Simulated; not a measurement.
Species: Ar XVII. Configuration: [He]. Method: scalar-relativistic Kohn-Sham, PBE, spin-polarised, spherical densities, point nucleus; computed with a radial shooting solver on a logarithmic mesh with Libxc functionals.

Radial electron density D(r) = 4 pi r^2 rho(r):

```
   r/bohr * D(r) (the largest magnitude, 19.1, reaches the edge; | marks zero)
 0.004074 | *
 0.004485 | *
 0.004936 |  *
  0.00539 |  *
 0.005934 |   *
 0.006531 |    *
  0.00719 |    *
 0.007914 |     *
 0.008642 |      *
 0.009513 |        *
  0.01047 |         *
  0.01153 |           *
  0.01259 |            *
  0.01385 |               *
  0.01525 |                 *
  0.01679 |                   *
  0.01848 |                      *
  0.02018 |                         *
  0.02221 |                            *
  0.02445 |                                *
  0.02691 |                                   *
  0.02939 |                                       *
  0.03235 |                                          *
  0.03561 |                                             *
   0.0392 |                                                *
  0.04315 |                                                   *
  0.04712 |                                                     *
  0.05186 |                                                      *
  0.05709 |                                                      *
  0.06284 |                                                     *
  0.06862 |                                                    *
  0.07554 |                                                 *
  0.08315 |                                             *
  0.09153 |                                        *
   0.1007 |                                   *
     0.11 |                              *
   0.1211 |                         *
   0.1333 |                   *
   0.1467 |              *
   0.1602 |          *
   0.1764 |       *
   0.1942 |    *
   0.2137 |  *
   0.2352 | *
   0.2569 |*
   0.2828 *
   0.3113 *
   0.3426 *
   0.3741 *
   0.4118 *
   0.4533 *
    0.499 *
```

D(r) has 1 maximum, at r = 0.0557 bohr.

Time and hardware: the calculation behind this needed 0.04 s of wall time on one thread (processor not recorded).
